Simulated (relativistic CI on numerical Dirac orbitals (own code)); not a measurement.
Pa⁸³⁺: sensitivity of the levels to the model

Base calculation: Dirac-Coulomb-Breit CI, separate exchange-only KLI orbitals for each configuration, model QED, unscaled Slater integrals.

CI space (outside the closed core 1s2): 2s²2p⁴, 2s2p⁵, 2p⁶, 2s²2p³3s, 2s²2p³3p, 2p⁵3s, 2s²2p³3d, 2p⁵3p, 2p⁵3d, 2s2p⁴3s, 2s2p⁴3p, 2s2p⁴3d, 2s²2p³4s, 2s²2p³4p, 2s²2p³4d, 2s²2p³4f. Levels of other configurations are missing.

The lowest level and the first level of each name with at least 55 % of one term (blank where a level has no safe partner in the second run):

| Level | Base (eV) | Shift (eV) |
| --- | --- | --- |
| 2s²2p⁴ ³P2 | 0.0 | 0.0 |
| 2s²2p⁴ ¹S0 | 84.2 | -17.1 |
| 2s²2p⁴ ³P1 | 3740.9 | +32.7 |
| 2s²2p⁴ ¹D2 | 3758.3 | +48.0 |
| 2s2p⁵ ³P°2 | 4315.2 | +5.3 |
| 2s2p⁵ ¹P°1 | 4430.9 | -1.4 |
| 2s²2p⁴ ³P0 | 7548.2 | +67.5 |
| 2s2p⁵ ³P°0 | 8076.8 | +35.4 |
| 2s2p⁵ ³P°1 | 8120.0 | +46.1 |
| 2p⁶ ¹S0 | 8796.2 | -0.4 |
| 2s²2p³3p ³P0 | 14340.4 | +15.8 |
| 2s²2p³3d ³P°0 | 14441.7 | +15.2 |
| 2s²2p³3s ³S°1 | 16755.9 | +64.6 |
| 2s²2p³3s ³D°3 | 16762.4 | +85.0 |
| 2s²2p³3s ¹D°2 | 16775.4 | +82.2 |
| 2s²2p³3s ³P°0 | 16841.3 | +56.3 |
| 2s²2p³3s ³P°1 | 16844.7 | +59.3 |
| 2s²2p³3p ³D1 | 17004.3 | +50.7 |
| 2s2p⁴3s ⁵P3 | 17236.6 | +40.0 |
| 2s2p⁴3s ³P2 | 17279.7 | +37.0 |
| 2s2p⁴3s ³S1 | 17387.5 | +18.4 |
| 2s2p⁴3s ¹S0 | 17441.7 | +14.6 |

At this charge energies of transitions that change n are usually good to better than 1 %, and those within a shell (Δn = 0) to a few per cent.

Problem. One thing was changed in a second run, which moved the levels as shown. Which?
A. QED terms removed
B. configuration mixing switched off
C. Breit term removed
D. one mean potential for all configurations
E. valence Slater integrals scaled by 0.9

Solution. C. Breit term removed. The Breit term mainly narrows fine-structure intervals, so removing it widens them.

LS names give the leading component of a level, which can be under half, so a name can repeat, a term be missing and a line seem to break the LS rules.

Time and hardware: of two timed runs behind this, the shorter took 0.22 s of wall time and the longer 0.6 s, on one thread (processor not recorded).
